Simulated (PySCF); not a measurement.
**Highest orbital energy against ionisation energy along the 6p block**

Calculated with PySCF 2.14, no spin-orbit coupling. Each cell gives −ε(HOMO) / ΔSCF in eV; NIST values include spin-orbit coupling, (s) semi-empirical, (t) theoretical.

```csv
species,UHF,LDA,PBE,PBE0,r2SCAN,NIST (lowest levels)
"Tl (aug-cc-pwCVTZ-PP with ECP60MDF, ECP)",5.250 / 5.014,2.765 / 5.583,2.698 / 5.427,3.438 / 5.443,2.912 / 5.509,6.108
"Pb (aug-cc-pwCVTZ-PP with ECP60MDF, ECP)",6.944 / 6.563,4.009 / 7.158,3.924 / 6.978,4.799 / 7.014,4.202 / 7.096,7.417
"Bi (aug-cc-pwCVTZ-PP with ECP60MDF, ECP)",8.682 / 8.201,5.287 / 8.749,5.198 / 8.564,6.207 / 8.634,5.561 / 8.757,7.286
"Po (aug-cc-pwCVTZ-PP with ECP60MDF, ECP)",7.977 / 7.270,5.169 / 8.615,4.999 / 8.314,5.949 / 8.292,5.196 / 8.260,8.418
"At (aug-cc-pwCVTZ-PP with ECP60MDF, ECP)",9.781 / 8.972,6.531 / 10.259,6.355 / 9.949,7.429 / 9.959,6.605 / 9.925,9.318
"Rn (aug-cc-pwCVTZ-PP with ECP60MDF, ECP)",11.632 / 10.740,7.915 / 11.912,7.742 / 11.604,8.944 / 11.657,8.077 / 11.659,10.748
```

Question: How far is −ε(HOMO) from ΔSCF on average for each method, and why?

Answer: UHF 0.58 eV; LDA -3.43 eV; PBE -3.32 eV; PBE0 -2.37 eV; r2SCAN -3.11 eV. Hartree-Fock orbital energies lack relaxation and so exceed the ΔSCF value; semilocal functionals have convex E(N) from self-interaction, so their HOMO lies far too high; exact exchange moves hybrids part of the way back.
